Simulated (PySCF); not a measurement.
ClCrO₂, doublet, geometry from GFN2-xTB of the parent state (such geometries of metal compounds can be far from the true shape) (the multiplicity is a formal guess); R2SCAN/3-21G in PySCF.

Input for PySCF:
```python
from pyscf import gto, scf, dft

mol = gto.M(
    atom='''
Cr    0.305513   -0.017344    0.394400
O     1.498973   -0.688490   -0.324764
O    -0.542848   -0.992678    1.243510
Cl   -0.881254    0.815624   -0.989151
''',
    basis='3-21g',
    charge=0,
    spin=1,
    verbose=4,
)

mf = dft.ROKS(mol)
mf.xc = 'r2scan'
mf.kernel()
```

Question: What does PySCF print? Leave out banner, timings and long lists.

Answer: 
```
PySCF version 2.14.0

[INPUT] verbose = 4
[INPUT] num. atoms = 4
[INPUT] num. electrons = 57
[INPUT] charge = 0
[INPUT] spin (= nelec alpha-beta = 2S) = 1
[INPUT] symmetry False subgroup None
[INPUT] Mole.unit = angstrom
[INPUT] Symbol           X                Y                Z      unit          X                Y                Z       unit  Magmom
[INPUT]  1 Cr     0.305513000000  -0.017344000000   0.394400000000 AA    0.577335897494  -0.032775409904   0.745307983528 Bohr   0.0
[INPUT]  2 O      1.498973000000  -0.688490000000  -0.324764000000 AA    2.832648438118  -1.301057539502  -0.613715015118 Bohr   0.0
[INPUT]  3 O     -0.542848000000  -0.992678000000   1.243510000000 AA   -1.025834047268  -1.875889549881   2.349893333158 Bohr   0.0
[INPUT]  4 Cl    -0.881254000000   0.815624000000  -0.989151000000 AA   -1.665328706177   1.541305980622  -1.869224485840 Bohr   0.0

nuclear repulsion = 301.935452100623
number of shells = 28
number of NR pGTOs = 111
number of NR cGTOs = 58
basis = 3-21g
ecp = {}

******** <class 'pyscf.dft.roks.ROKS'> ********
method = ROKS
initial guess = minao
damping factor = 0
level_shift factor = 0
DIIS = <class 'pyscf.scf.diis.CDIIS'>
diis_start_cycle = 1
diis_space = 8
diis_damp = 0
SCF conv_tol = 1e-09
SCF conv_tol_grad = None
SCF max_cycles = 50
direct_scf = True
direct_scf_tol = 1e-13
num. doubly occ = 28  num. singly occ = 1
XC library pyscf.dft.libxc version 7.1.2
    S. Lehtola, C. Steigemann, M. J. T. Oliveira, and M. A. L. Marques,  SoftwareX 7, 1–5 (2018)
XC functionals = r2scan
    J. W. Furness, A. D. Kaplan, J. Ning, J. P. Perdew, and J. Sun,  J. Phys. Chem. Lett. 11, 8208–8215 (2020)
    J. W. Furness, A. D. Kaplan, J. Ning, J. P. Perdew, and J. Sun,  J. Phys. Chem. Lett. 11, 9248–9248 (2020)
    J. W. Furness, A. D. Kaplan, J. Ning, J. P. Perdew, and J. Sun,  J. Phys. Chem. Lett. 11, 8208–8215 (2020)
    J. W. Furness, A. D. Kaplan, J. Ning, J. P. Perdew, and J. Sun,  J. Phys. Chem. Lett. 11, 9248–9248 (2020)
radial grids:
    Treutler-Ahlrichs [JCP 102, 346 (1995); DOI:10.1063/1.469408] (M4) radial grids

becke partition: Becke, JCP 88, 2547 (1988); DOI:10.1063/1.454033
pruning grids: <function nwchem_prune>
grids dens level: 3
symmetrized grids: False
atomic radii adjust function: <function treutler_atomic_radii_adjust>
small_rho_cutoff = 0
Set gradient conv threshold to 3.16228e-05
tot grids = 67952
init E= -1646.15391492384
  HOMO = -0.326571857616178  LUMO = -0.310996630290058  gap/eV = 0.42382
cycle= 1 E= -1646.71883139943  delta_E= -0.565  |g|= 0.753  |ddm|= 1.98
  HOMO = -0.118206302406497  LUMO = -0.0924758592111266  gap/eV = 0.70016
cycle= 2 E= -1643.7875151346  delta_E= 2.93  |g|= 4.17  |ddm|= 1.96

WARN: HOMO 0.0748221000566226 >= LUMO -0.0866133362503452

cycle= 3 E= -1645.81898896708  delta_E= -2.03  |g|= 1.68  |ddm|= 2.88
  HOMO = -0.266576963220686  LUMO = -0.236523063665267  gap/eV = 0.81781
cycle= 4 E= -1646.63384232932  delta_E= -0.815  |g|= 1.13  |ddm|= 2.42
  HOMO = -0.262470800235531  LUMO = -0.235412577671585  gap/eV = 0.73629
cycle= 5 E= -1646.68226110375  delta_E= -0.0484  |g|=    1  |ddm|= 0.171
  HOMO = -0.247432695653321  LUMO = -0.216904840942251  gap/eV = 0.83071
cycle= 6 E= -1646.7455705553  delta_E= -0.0633  |g|= 0.763  |ddm|= 0.167
  HOMO = -0.216850678994523  LUMO = -0.188688166352514  gap/eV = 0.76634
cycle= 7 E= -1646.8446345106  delta_E= -0.0991  |g|= 0.126  |ddm|= 0.22
  HOMO = -0.207278320703568  LUMO = -0.176546236510608  gap/eV = 0.83626
cycle= 8 E= -1646.84735392993  delta_E= -0.00272  |g|= 0.0261  |ddm|= 0.0484
  HOMO = -0.207505799942693  LUMO = -0.176472480104972  gap/eV = 0.84446
cycle= 9 E= -1646.84720591504  delta_E= 0.000148  |g|= 0.0362  |ddm|= 0.0224
  HOMO = -0.207852536068637  LUMO = -0.176714203224847  gap/eV = 0.84732
cycle= 10 E= -1646.84748206965  delta_E= -0.000276  |g|= 0.000852  |ddm|= 0.0159
  HOMO = -0.207781032494661  LUMO = -0.176630024547627  gap/eV = 0.84766
cycle= 11 E= -1646.84748223118  delta_E= -1.62e-07  |g|= 0.000659  |ddm|= 0.000828
  HOMO = -0.207761821709939  LUMO = -0.176602483211284  gap/eV = 0.84789
cycle= 12 E= -1646.84748231041  delta_E= -7.92e-08  |g|= 2.13e-05  |ddm|= 0.000259
  HOMO = -0.207764227180833  LUMO = -0.176604689394579  gap/eV = 0.84789
cycle= 13 E= -1646.84748231053  delta_E= -1.23e-10  |g|= 4.61e-06  |ddm|= 2.24e-05
  HOMO = -0.207765394517248  LUMO = -0.176605619393175  gap/eV = 0.84790
Extra cycle  E= -1646.84748231042  delta_E= 1.13e-10  |g|= 2.68e-05  |ddm|= 2.02e-05
converged SCF energy = -1646.84748231042
```
